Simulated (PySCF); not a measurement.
**Electron correlation in Mg⁺ (magnesium, charge +1)**

[Ne] 3p1, 2P determinant (an excited configuration). All numbers are calculated (PySCF 2.14, scalar relativity by spin-free X2C-1e, in x2c-QZVPPall with one added diffuse shell each of s, p, d, f type (10s7p6d3f, 82 functions)). Frozen: 1s2; 9 electrons correlated.

```
  level  correlation energy (mhartree)
   CCSD                        -259.74
    (T)                          -2.25
CCSD(T)                        -261.99
```

Diagnostics: T1 = 0.0043, D1 = 0.0152, largest double amplitude 0.012.

Cost of the coupled-cluster step: about 28 core-seconds, for 9 correlated electrons.

This basis was not built for core-valence correlation, so the inner-shell part is incomplete.
